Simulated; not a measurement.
The gradient vanishes at this geometry of Zn(Et)(SH) (point group C1).

```xyz
10

Zn    -0.1709     1.0087     0.9621
C      0.4331    -0.6867     0.2008
C      0.3123    -0.7994    -1.3249
H     -0.1471    -1.4821     0.6962
H      1.4778    -0.8286     0.5211
H      0.9066    -0.0329    -1.8434
H     -0.7271    -0.6868    -1.6659
H      0.6664    -1.7802    -1.6831
S     -0.8204     2.9237     1.7979
H     -1.9309     2.3647     2.3391
```
Charge 0, spin multiplicity 1.

Task: Is this stationary point a minimum or a saddle point for PBE-D3(BJ)/def2-TZVP, restricted? Give the evidence from the Hessian.

Result: Minimum. Harmonic wavenumbers (cm⁻¹): 42, 77, 101, 227, 234, 361, 532, 582, 631, 918, 942, 1000, 1166, 1216, 1362, 1403, 1448, 1454, 2606, 2954, 2966, 3003, 3013, 3036. The finite-difference Hessian keeps the D3 coordination weights fixed.
